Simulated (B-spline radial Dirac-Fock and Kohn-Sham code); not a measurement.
## Radiative decay of the 2p1/2 hole in Bk³⁺

System: Bk³⁺, 1s2 2s2 2p6 3s2 3p6 3d10 4s2 4p6 4d10 4f14 5s2 5p6 5d10 5f8 6s2 6p6, inside a Watson sphere of charge -3 and radius 2.7 Å (a model of the Madelung potential; inside it an electron's potential energy is raised by 16.0 eV).

These are calculated numbers from an atomic code on a B-spline grid; the model is independent-particle radiative and Coulomb Auger rates from relativistic LDA hole-state orbitals, with Dirac-Fock energies.

| line | multipole | energy (eV) | width (meV) | share (%) |
| --- | --- | --- | --- | --- |
| Lη | E1 | 17816.3 | 117 | 2.12 |
| L2-M3 | E2 | 19385.2 | 6.60 | 0.120 |
| Lβ1 | E1 | 20015.1 | 4160 | 75.3 |
| Lγ5 | E1 | 22615.3 | 32.6 | 0.590 |
| L2-N3 | E2 | 23115.8 | 2.07 | 0.0375 |
| Lγ1 | E1 | 23410.8 | 978 | 17.7 |
| L2-N6 | E2 | 23857.7 | 7.05 | 0.128 |
| L2-O1 | E1 | 23965.5 | 8.90 | 0.161 |
| Lγ6 | E1 | 24236.0 | 208 | 3.78 |
| L2-P1 | E1 | 24315.0 | 1.87 | 0.0338 |

The listed lines hold 99.9 % of the radiative rate. The radiative width is 5.52 eV in the length form and 5.66 eV in the velocity form; the two differ because the transition energies are not eigenvalue differences of the potential that gave the orbitals.
